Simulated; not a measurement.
The numbers below are computed, except where a source is named.
All-electron atom: P+ in [Ne] 3s2 3p2 (the NIST ground configuration). Level of theory: scalar-relativistic Kohn-Sham, BLYP, spin-polarised, spherical densities, point nucleus; open shells are filled with parallel spins first (a radial shooting solver on a logarithmic mesh with Libxc functionals).

Unscreened Slater integrals over Kohn-Sham orbitals (hartree). They are taken over the spin-up orbitals.

| integral | value |
|---|---|
| F0(3p,3p) | 0.42746 |
| F2(3p,3p) | 0.21617 |
| F0(3p,3s) | 0.45868 |
| G1(3p,3s) | 0.30194 |
| F0(3p,2p) | 0.58355 |
| F2(3p,2p) | 0.092525 |
| G0(3p,2p) | 0.037489 |
| G2(3p,2p) | 0.036694 |
| F0(3p,2s) | 0.57806 |
| G1(3p,2s) | 0.028946 |
| F0(3s,3s) | 0.49798 |
| F0(3s,2p) | 0.66252 |
| G1(3s,2p) | 0.047671 |
| F0(3s,2s) | 0.65769 |
| G0(3s,2s) | 0.038039 |
| F0(2p,2p) | 1.8952 |
| F2(2p,2p) | 0.87229 |
| F0(2p,2s) | 1.8039 |
| G1(2p,2s) | 1.0721 |
| F0(2s,2s) | 1.7442 |

Derived for the open shells (J is the average intra-shell exchange parameter used in DFT+U). 3p: J = F2/5 = 0.04323 hartree; in LS coupling 1D lies 6 F2/25 = 0.05188 hartree above 3P.

The calculation behind this took 0.12 s (wall time) on one thread (processor not recorded).
